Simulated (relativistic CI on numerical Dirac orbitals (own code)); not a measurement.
## Ra IX: q coefficients and field-shift factors

These numbers are calculated, not measured: Dirac-Coulomb-Breit CI, KLI orbitals optimised for each configuration, derivatives by finite differences, unscaled Slater integrals, QED left out (own radial code, finite nucleus).

Configuration list (outside the closed core [Xe] 4f14 5d10): 6s², 6s6p, 6p², 6s6d, 5f², 6s5f, 6d², 6s6f. Levels of other configurations are missing.

With x = (α/α₀)² − 1 an excitation energy changes as ω = ω₀ + qx; K = 2q/ω₀ is the relative enhancement. Terms are leading LS components, so labels can repeat. The field-shift factor is F = δν/δ⟨r²⟩ for the transition from the lowest level.

Lowest level 6s² ¹S0.

| Level | ω₀ (cm⁻¹) | q (cm⁻¹) | K | F (GHz/fm²) |
| --- | --- | --- | --- | --- |
| 6s6p ³P°0 | 115781 | 28240 | 0.488 | -357 |
| 6s6p ³P°1 | 127968 | 37050 | 0.579 | -361 |
| 6s6p ³P°2 | 186053 | 126600 | 1.36 | -398 |
| 6s6p ¹P°1 | 224907 | 115200 | 1.02 | -374 |
| 6p² ³P0 | 281436 | 69800 | 0.496 | -727 |
| 6s5f ³F°2 | 309021 | 156600 | 1.01 | -397 |
| 6s5f ³F°3 | 310069 | 157100 | 1.01 | -396 |
| 6s5f ³F°4 | 311808 | 158200 | 1.01 | -395 |
| 6s5f ¹F°3 | 324059 | 160700 | 0.992 | -403 |
| 6p² ³P1 | 336970 | 158700 | 0.942 | -764 |
| 6p² ¹D2 | 337032 | 157200 | 0.933 | -722 |
| 6s6d ³D1 | 389440 | 130600 | 0.671 | -387 |
| 6s6d ³D2 | 389848 | 161500 | 0.829 | -501 |

At this charge configurations can still be misplaced by up to about 7 % of their energy. Levels and lines within the n = 5 or 6 shells can be off by up to 10 % or somewhat more, and those that change n by about 2 %, since core polarisation is missing. Levels that differ in their count of f electrons can be misplaced by several ten thousand cm⁻¹, since the correlation energy of f electrons is missing or only estimated; rates across such gaps can be off by orders of magnitude.
